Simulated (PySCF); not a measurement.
Gas-phase equilibrium of 1 mol NH3, 65 mol H2 at 800 K and 0.0100 bar, among 8 species (NH, N2, H, H2, N2H2, N, NH3, NH2). Only gases are allowed; each row takes one source of thermochemistry for all species, and Cantera finds the minimum.

Method: PySCF energies (xtb for GFN2) plus ideal-gas RRHO corrections (1 bar). The comparison is the NASA 1993 polynomial table, which mixes measured and estimated data. † marks an energy on the PBE0/def2-TZVP geometry and frequencies; other levels use their own. 6-31G* has spherical d functions here. Open shells (unrestricted) among the columns below: H (multiplicity 2); the rest are closed-shell singlets. GFN2 has no spin-polarisation term. B3LYP is the form with VWN-RPA correlation. The harmonic model lacks anharmonicity and excited electronic states, which grow with temperature; levels with a mode under 35 cm⁻¹ are left out.

Molecules larger than those listed are left out. Table species left out: N2H4.

With table thermochemistry: H2 0.99, NH3 2.6e-6, N2 0.0075, H 2.9e-11.

Task: How far does the composition move with the other sources (B3LYP/6-31G*, GFN2-xTB, HF/def2-TZVP†, M06-2X/def2-TZVP†, PBE0/def2-SVP†, PBE0/def2-TZVP)?

Result: 
```json
[
 {"thermochemistry": "table", "x H2": "0.99", "x NH3": "2.6e-6", "x N2": "0.0075", "x H": "2.9e-11"},
 {"thermochemistry": "B3LYP/6-31G*", "x H2": "0.99", "x NH3": "1.0e-7", "x N2": "0.0075", "x H": "2.9e-11"},
 {"thermochemistry": "GFN2-xTB", "x H2": "0.98", "x NH3": "0.015", "x N2": "4.9e-8", "x H": "<1e-12"},
 {"thermochemistry": "HF/def2-TZVP†", "x H2": "0.99", "x NH3": "1.9e-7", "x N2": "0.0075", "x H": "1.1e-7"},
 {"thermochemistry": "M06-2X/def2-TZVP†", "x H2": "0.99", "x NH3": "1.0e-6", "x N2": "0.0075", "x H": "4.8e-11"},
 {"thermochemistry": "PBE0/def2-SVP†", "x H2": "0.99", "x NH3": "3.0e-5", "x N2": "0.0074", "x H": "3.0e-10"},
 {"thermochemistry": "PBE0/def2-TZVP", "x H2": "0.99", "x NH3": "3.0e-5", "x N2": "0.0074", "x H": "1.6e-10"}
]
```
The most sensitive of these is N2: it spans a factor of 10^5.2 over these rows; at this temperature one factor of ten is RT ln 10 = 15 kJ/mol.
